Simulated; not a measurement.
Consider the substitution at a C–C bond: `C/C=N\[SiH2]Cl` + `[OH][Ge][Cl]` → `C[O][Ge][Cl]` + `C=N[SiH2]Cl`.

Program: an electronic-structure code. Geometries: PBE0-D4/def2-TZVP. ΔE: electronic, gas phase. CBS: MP2 limit from def2 TZ/QZ plus the TZ coupled-cluster correction, frozen cores. DFT in def2-TZVPP. B3LYP here is the variant with VWN-RPA as its local correlation; programs differ in this. For Ge outer-core shells are correlated without core-valence functions, which leaves a few kJ/mol of doubt a bond. Scalar relativity is left out up to krypton. Each species was taken in one conformer, which may not be the lowest.

`C/C=N\[SiH2]Cl`:

Z-matrix (Å, degrees):
```
C
C 1 1.492
H 1 1.088 2 112.4
H 1 1.095 2 109.3 3 -122.0
H 1 1.095 2 109.3 3 122.1
N 2 1.256 1 128.4 3 0.0
H 2 1.101 1 114.2 3 -180.0
Si 6 1.698 2 141.0 1 -0.0
Cl 8 2.079 6 118.3 2 0.0
H 8 1.478 6 107.2 2 119.6
H 8 1.478 6 107.2 2 -119.5
```

`[OH][Ge][Cl]`:

Cartesian coordinates in Å:
```
O -0.019 -0.686 -0.930
Ge 0.958 0.640 -0.279
Cl -0.172 0.993 1.590
H -0.767 -0.947 -0.382
```

`C[O][Ge][Cl]`:

```xyz
7

C    -0.843   -0.177   -0.009
O     0.165   -0.162   -0.995
Ge    1.887    0.207   -0.932
Cl    2.154    0.686    1.213
H    -1.630    0.526   -0.296
H    -0.458    0.099    0.976
H    -1.275   -1.179    0.043
```

`C=N[SiH2]Cl`:

Cartesian coordinates in Å:
```
C 0.153 -0.771 -1.316
N -0.103 -0.876 -0.090
Si -0.163 0.377 1.090
Cl 0.249 2.246 0.311
H 0.383 0.182 -1.814
H 0.156 -1.661 -1.955
H -1.528 0.415 1.653
H 0.854 0.086 2.122
```

| level | ΔE (kcal/mol) | difference from CCSD(T)/CBS |
| --- | --- | --- |
| PBE-D4 | 18.3 | 0.8 |
| r2SCAN-D4 | 18.5 | 1.0 |
| PBE0-D4 | 18.7 | 1.2 |
| B3LYP-D4 | 16.9 | -0.6 |
| ωB97X-V | 17.2 | -0.3 |
| ωB97M-V | 17.9 | 0.4 |
| B2PLYP | 17.0 | -0.5 |
| PBE | 18.2 | 0.7 |
| r2SCAN | 18.4 | 0.9 |
| PBE0 | 18.6 | 1.1 |
| B3LYP | 16.9 | -0.6 |
| HF/def2-TZVPP | 15.8 | -1.7 |
| MP2/def2-TZVPP | 18.1 | 0.6 |
| SCS-MP2/def2-TZVPP | 16.7 | -0.8 |
| CCSD/def2-TZVPP | 16.9 | -0.6 |
| CCSD(T)/def2-TZVPP | 16.9 | -0.6 |
| HF/def2-QZVPP | 15.7 | -1.8 |
| MP2/def2-QZVPP | 18.5 | 1.0 |
| SCS-MP2/def2-QZVPP | 17.1 | -0.4 |
| HF/CBS(def2) | 15.7 | -1.8 |
| MP2/CBS(def2) | 18.7 | 1.2 |
| CCSD/CBS(def2) | 17.5 | 0.0 |
| CCSD(T)/CBS | 17.5 | 0 |

Largest T1 diagnostic among the species: 0.015.

In def2-TZVPP, CCSD(T) changes the Hartree–Fock value by +1.1 kcal/mol (the triples alone add −0.1 kcal/mol) and MP2 changes it by +2.3 kcal/mol.

CCSD(T)/CBS has its own doubt, a few kJ/mol and more with outer-core shells, so smaller differences from it don't rank the levels.

Wall times of runs on species here (4 to 11 atoms): PBE-D4/def2-TZVPP single point (4 runs), 2.2 to 3 s each on 2 to 4 threads; B3LYP-D4/def2-TZVPP single point (4 runs), 3.9 to 5.5 s each on 2 to 4 threads; wB97X-V/def2-TZVPP single point (4 runs), 5.5 to 9.5 s each on 2 to 4 threads; CCSD(T)/def2-QZVPP single point, 10 s on one NVIDIA H100 GPU, with 2 threads; PBE0-D4/def2-TZVP relaxation (4 runs), 30 to 37 s each on 2 to 4 threads; PBE0-D4/def2-TZVP vibrational analysis (3 runs), 82 s to 2 min each on 2 threads. They ran on Arm Neoverse V1 or Arm Neoverse V2 (where recorded). Some hosts and some GPUs were shared with other jobs. The program was a development build.
